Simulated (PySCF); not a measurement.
Predicted microwave data (PBE0/pcSseg-1 in PySCF (dipole) on a GFN2-xTB geometry, gas phase) for one isomer of C3H12N2S2Si2:

- Rotational constants: A = 1194, B = 602.2, C = 432.6 MHz
- Dipole components: |μa| = 1.53 D, |μb| = 1.69 D, |μc| = 0.38 D
- Inertial defect: -94.33 u·Å²
- κ: -0.55

Question: Which candidate fits, each taken in the one conformer that was computed?
A. `[CH3:1][NH:2][Si@@H:3]1[NH:4][Si@@H:5]([SH:6])[CH2:7][CH2:8][S:9]1` with C1–N2–Si3–N4 -70°, N4–Si5–S6–H -67°, N2–Si3–N4–Si5 -91°, Si3–N4–Si5–S6 -167°, N4–Si5–C7–C8 9°, Si5–C7–C8–S9 57°
B. `[CH3:1][NH:2][Si@@H:3]1[CH2:4][S:5][CH2:6][Si@H:7]([SH:8])[NH:9]1` with C1–N2–Si3–C4 -177°, C6–Si7–S8–H -177°, N2–Si3–C4–S5 -170°, Si3–C4–S5–C6 71°, C4–S5–C6–Si7 -71°, S5–C6–Si7–S8 173°

Answer: A. It is CN[Si@@H]1N[Si@@H](S)CCS1, an asymmetric top, point group C1. The candidates at the same level (rigid rotor, commonest isotopes):

```json
{"SMILES": "CN[Si@@H]1CSC[Si@H](S)N1", "A (MHz)": "1019", "B (MHz)": "632.2", "C (MHz)": "416.3", "μa (D)": "3.02", "μb (D)": "1.65", "μc (D)": "0.46", "Δ (u·Å²)": "-81.45", "point group": "C1", "rotor": "asymmetric top"}
{"SMILES": "CN[Si@@H]1N[Si@@H](S)CCS1", "A (MHz)": "1194", "B (MHz)": "602.2", "C (MHz)": "432.6", "μa (D)": "1.53", "μb (D)": "1.69", "μc (D)": "0.38", "Δ (u·Å²)": "-94.33", "point group": "C1", "rotor": "asymmetric top"}
```

`CN[Si@@H]1CSC[Si@H](S)N1` has A 15 % too low. No structure here is proved a minimum.

Time and hardware: of two timed runs behind this (PBE0/pcSseg-1 NMR shielding; inputs of 21 atoms), the shorter needed 1.9 min of wall time and the longer 2.1 min, on one thread of Arm Neoverse N1. The hosts were shared with other jobs, which can slow a run.
